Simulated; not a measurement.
Reactions of C3H8AlF (`[CH3][Al]([CH3])[CH2]F`).

Calculated with an electronic-structure code (gas phase, PBE0-D4/def2-TZVP geometries, no zero-point term in ΔE). CCSD(T)/CBS adds triple-zeta CCSD(T) − MP2 to the extrapolated MP2 energy (def2 sets, frozen cores). This one scheme is used for every species. Functionals use def2-TZVPP. Elements past krypton have def2 core potentials. For Mo outer-core shells are correlated without core-valence functions, which leaves a few kJ/mol of doubt a bond. One conformer a species, not always the lowest.

```csv
reaction,ωB97M-V (eV),MP2/CBS(def2) (eV),PBE0-D4 (eV)
`[CH3][Al]([CH3])[CH2]F` + `C=COB(O)O` → `[CH3][Al]([CH3])[O]B(O)O` + `C=CCF`,-2.20,-2.35,-2.14
`[CH3][Al]([CH3])[CH2]F` + `Cl[SiH2]Cl` → `C[SiH](Cl)Cl` + `[CH3][AlH][CH2]F`,-0.12,-0.11,-0.12
`[CH3][Al]([CH3])[CH2]F` + H₂O → `[CH3][Al]([CH3])[CH2]O` + H–F,0.11,0.03,0.07
`[CH3][Al]([CH3])[CH2]F` + `[NH2][Mo]([OH])(=[S])=[S]` → `[CH3][Al]([OH])[CH2]F` + `[CH3][Mo]([NH2])(=[S])=[S]`,-0.56,-0.65,-0.49
`[CH3][Al]([CH3])[CH2]F` + `N[SiH3]` → `FCN[SiH3]` + `[CH3][AlH][CH3]`,0.12,0.15,0.10
`[CH3][Al]([CH3])[CH2]F` + `OB(O)S` → `[CH3][Al]([CH3])[S]B(O)O` + `CF`,-1.44,-1.59,-1.51
`[CH3][Al]([CH3])[CH2]F` + `CB(N)N` → `CNB(C)N` + `[CH3][AlH][CH2]F`,0.88,0.92,0.86
`[CH3][Al]([CH3])[CH2]F` + `NB(F)F` → `[CH3][AlH][CH2]F` + `CNB(F)F`,0.84,0.89,0.83
`[CH3][Al]([CH3])[CH2]F` + `CSSB(O)O` → `[CH3][Al]([CH3])[S]B(O)O` + `CSCF`,-1.27,-1.35,-1.27
`[CH3][Al]([CH3])[CH2]F` + `C=C(C)O` → `C=C(C)OC` + `[CH3][AlH][CH2]F`,0.90,0.95,0.90
```

Give the CCSD(T)/CBS values in the same order. (Estimate.)

The calculation gave: -2.28, -0.10, 0.07, -0.64, 0.14, -1.51, 0.88, 0.85, -1.31, 0.91 eV.

Largest T1 diagnostic: 0.025, for `[NH2][Mo]([OH])(=[S])=[S]`.

Wall times of runs on species here (2 to 15 atoms): PBE0-D4/def2-TZVPP single point (27 runs), 0.15 to 4.8 s each on 2 to 4 threads, plus one NVIDIA H100 GPU for 2 of the runs; PBE0-D4/def2-TZVP vibrational analysis (23 runs), 0.8 s to 4.5 min each on 2 to 4 threads. They ran on various AMD EPYC, Arm Neoverse and Intel Xeon processors (where recorded). Some hosts and some GPUs were shared, and the program was a development build.
